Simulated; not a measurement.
Worked example: C3H9Ga + SiCl4 → C2H6ClGa + Si(CH3)Cl3

Gas-phase species: C3H9Ga `C[CH2][GaH][CH3]`, singlet; SiCl4 (silicon tetrachloride) `Cl[Si](Cl)(Cl)Cl`, singlet; C2H6ClGa `C[CH2][GaH][Cl]`, singlet; Si(CH3)Cl3 (methyltrichlorosilane), singlet. The partners trade CH3 for Cl: Ga–CH3 and Si–Cl bonds give way to Ga–Cl and Si–CH3.

Shapes, held fixed at every level: PBE0-D4/def2-TZVP. Flexible molecules stand in one conformer, not always the lowest. Programs: an electronic-structure code. The zero-point and thermal change to 298 K, harmonic and unscaled (PBE0-D4/def2-TZVP), is +2.9 kJ/mol.

At CCSD(T)/def2-TZVPP; 1 Eh = 2625.50 kJ/mol:

| species | energy (Eh) |
| --- | --- |
| C3H9Ga | -2042.970021 |
| SiCl4 | -2128.175172 |
| C2H6ClGa | -2462.919960 |
| Si(CH3)Cl3 | -1708.254444 |

Q: Work out ΔH(298 K) of the reaction at this level.

A: 
1. Products less reactants: (-2462.919960) + (-1708.254444) − [(-2042.970021) + (-2128.175172)] = -0.029211 Eh = -76.7 kJ/mol.
2. With the thermal change: -76.7 + (+2.9) = -73.8 kJ/mol.

Other levels give -99.6 (HF/def2-SVP) to -69.7 kJ/mol (SPW92/def2-TZVPP). No measured value is set beside it here. Relativity is left out for Ga. Outer-core shells of Ga are correlated, in sets that cover them unevenly.

Time and hardware: 28 timed runs behind this (inputs of 5 to 13 atoms) took 1.1 s to 3.9 min of wall time each (median 4.4 s), on 2 to 4 threads (processor not recorded). Among them: CCSD(T)/def2-SVP single point (4 runs), 1.7 to 7 s each; CCSD(T)/def2-TZVPP single point (4 runs), 32 s to 3.9 min each. Each time covers all that its run computed. The program was a development build.
